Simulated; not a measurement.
**Ligand exchange: C6H3ClZr + C2H6CdO → C6H4OZr + C2H5CdCl**

Gas-phase species: C6H3ClZr `C#[C][Zr]([Cl])([C]#C)[C]#C`, singlet; C2H6CdO `C[CH2][Cd][OH]`, singlet; C6H4OZr `C#[C][Zr]([OH])([C]#C)[C]#C`, singlet; C2H5CdCl `C[CH2][Cd][Cl]`, singlet. The partners trade Cl for OH: Zr–Cl and Cd–OH bonds give way to Zr–OH and Cd–Cl.

Shapes, held fixed at every level: PBE0-D4/def2-TZVP. Flexible molecules stand in one conformer, not always the lowest. Programs: an electronic-structure code. The zero-point and thermal change to 298 K, harmonic and unscaled (PBE0-D4/def2-TZVP), is -0.6 kJ/mol.

(1) Estimate ΔH(298 K) of this reaction.

## Answers

(1) MP2/def2-TZVPP gives ΔH(298 K) = -92.2 kJ/mol; the levels span -137.7 to -92.2. The median of the levels is -106.1. No measured value is set beside it here. For atoms past krypton def2 sets carry core potentials with scalar relativity. Outer-core shells of Cd, Zr are correlated, in sets that cover them unevenly.

```csv
level,kind,ΔH(298 K) (kJ/mol)
HF/def2-SVP,Hartree–Fock,-137.7
r2SCAN-D4/def2-TZVPP,meta-GGA,-93.2
BHLYP-D4/def2-TZVPP,global hybrid,-109.3
PBE0-D4/def2-TZVPP,global hybrid,-99.7
r2SCAN0-D4/def2-TZVPP,global hybrid,-103.0
MP2/def2-SVP,perturbation theory,-112.5
CCSD/def2-SVP,coupled cluster or CI,-118.3
MP2/def2-TZVPP,perturbation theory,-92.2
```

Cost: 28 timed runs behind this (inputs of 9 to 12 atoms) needed 1.8 s to 6.6 min of wall time each (median 9 s), on 2 to 4 threads of various AMD EPYC and Arm Neoverse processors, plus one NVIDIA H100 GPU for 7 of the runs. The hosts and some GPUs were shared, so the times are rough. The program was a development build.
